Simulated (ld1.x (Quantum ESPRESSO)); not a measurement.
Building the TM potential for neptunium (Np) (PBE, scalar-relativistic).

The input file (ld1.x (Quantum ESPRESSO) 7.5):

```
&input
   title='Np', zed=93., rel=1, dft='PBE', iswitch=3,
   config='[Rn] 5f4 6d1 7s1 7p0',
   nld=4, rlderiv=2.45, eminld=-6.0, emaxld=5.0, deld=0.02
 /
 &inputp
   pseudotype=2, tm=.true., lloc=3,
   nlcc=.false.,
   file_pseudopw='Np.UPF', file_wfcaegen='ae.wfc', file_wfcncgen='nc.wfc', file_beta='beta', file_chi='chi'
 /
4
6S  1  0   2.00   0.00  2.25  2.25  0.0
6P  2  1   6.00   0.00  2.20  2.20  0.0
6D  3  2   1.00   0.00  0.95  0.95  0.0
5F  4  3   4.00   0.00  1.50  1.50  0.0
 &test
   configts(1)='5f4 6s2 6p6 6d1 7s1 7p0'
 /
```

Command:

```bash
ld1.x < Np.in > Np.out
```

Resulting log (shortened: banner, matrices, multipoles, cross overlaps and the repeated all-electron block are left out):

```
[... start of the log left out ...]

     Computing logarithmic derivative in   2.45633
     Computing the partial wave expansion
     R is outside the sphere for l=    0 j= 0.00
     R is outside the sphere for l=    1 j= 0.00
     R is outside the sphere for l=    2 j= 0.00
       no projector for channel:   3

     ---------------------- Testing the pseudopotential ----------------------

     Np
     scalar relativistic calculation

     atomic number is 93.00   valence charge is 15.00
     dft =PBE   lsd =0 sic =0 latt =0  beta=0.20 tr2=1.0E-14
     mesh =1293 r(mesh) = 101.23054 xmin = -7.00 dx = 0.01250

     n l     nl             e AE (Ry)        e PS (Ry)    De AE-PS (Ry)
     4 3     5F   1( 4.00)       -0.76562       -0.00000       -0.76562  !
     1 0     6S   1( 2.00)       -4.12581       -0.11614       -4.00966  !
     2 1     6P   1( 6.00)       -2.21714       -0.00002       -2.21712  !
     3 2     6D   1( 1.00)       -0.58028       -0.75228        0.17200  !
     2 0     7S   1( 1.00)       -0.69420       -0.00000       -0.69420  !
     3 1     7P   1( 0.00)       -0.39521       -0.39521        0.00000

     eps = 5.3E-02  iter =201

     Etot =  -57534.155638 Ry,  -28767.077819 Ha, -782792.065701 eV
     Etotps =    -4.915828 Ry,      -2.457914 Ha,     -66.883248 eV

     Ekin =      38.750441 Ry,      19.375221 Ha,     527.226609 eV
     Encl =     -46.210615 Ry,     -23.105307 Ha,    -628.727446 eV
     Ehrt =       4.474154 Ry,       2.237077 Ha,      60.873970 eV
     Ecxc =      -1.929808 Ry,      -0.964904 Ha,     -26.256380 eV

     ---------------------- End of pseudopotential test ----------------------
```

The run took about 3.9 s on one core of a shared server CPU.
